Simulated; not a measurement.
A substitution series on C: Cl to Br

On one C centre that keeps F, n of the Cl ligands are replaced by Br. The atomisation energy (no zero-point term) y in kJ/mol at CCSD(T)/def2-TZVPP. Shapes, held fixed at every level: PBE0-D4/def2-TZVP. Programs: an electronic-structure code.

| molecule | n | y (kJ/mol) |
| --- | --- | --- |
| CCl3F | 0 | 1402 |
| CBrCl2F | 1 | 1353 |
| CBr2ClF | 2 | ? |
| CBr3F | 3 | 1256 |

Task: Fit y = c + s·n to the known rows and predict CBr2ClF.

Result: 
1. Means of the 3 rows: n = 1.33333, y = 1337.0.
2. Σ(Δn)² = 4.6667, Σ(Δn·Δy) = -227, so the slope is -227/4.6667 = -48.643.
3. Intercept: 1337.0 − (-48.643) × 1.33333 = 1401.9. The largest residual of the fit is 0.3.
4. CBr2ClF: 1401.9 + (-48.643) × 2 = 1305 kJ/mol.

The run gave 1304 kJ/mol, so the prediction is off by +1 kJ/mol, at the rounding of the table. The steps are nearly additive. The slope is the difference between a C–Br and a C–Cl bond. Other levels give for CBr2ClF: HF/def2-TZVPP 766; MP2/def2-TZVPP 1408; CCSD(T)/def2-SVP 1228 kJ/mol. Spin-orbit coupling of the free atoms (Cl 4, Br 15 kJ/mol each; the atoms kept shift only the intercept) is left out. Relativity is left out for Br unless named. Correlated rows may include outer-core shells of Br, which these sets cover unevenly.

Wall-clock times with 5 atoms in the input: CCSD(T)/def2-SVP single point (4 runs), 1.1 to 14 s each; CCSD(T)/def2-TZVPP single point (4 runs), 17 s to 3.2 min each. They ran on 4 threads of Arm Neoverse V1 or Arm Neoverse V2 (where recorded). The times give a sense of scale, and aren't a controlled comparison. Some hosts were shared with other jobs. The program was a development build.
